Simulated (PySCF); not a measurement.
## Removing the step error of a finite difference

System: C3H11ClSi2, singlet, geometry from GFN2-xTB, atoms displaced at random by about 0.08 Å a coordinate. Level: TPSS/STO-3G, gradient (PySCF). Sums are taken with unrounded values, so a last digit can differ.

Central differences of the energy along y of atom 14 gave a gradient component of 0.011719 Eh/bohr at step 0.05 and 0.010917 Eh/bohr at step 0.2 (atomic units).

Task: Extrapolate to zero step.

Result: The leading error of a symmetric difference goes as h², so A(h) = A0 + c h². Then c = (0.010917 - (0.011719))/(0.2² - 0.05²) = -0.0214 (atomic units) and A0 = 0.011719 - c × 0.05² = 0.011773 Eh/bohr. The analytic value from the same program and level (with grid response) is 0.011773 Eh/bohr: the smaller step missed it by -0.000054, the extrapolation by -0.000001.
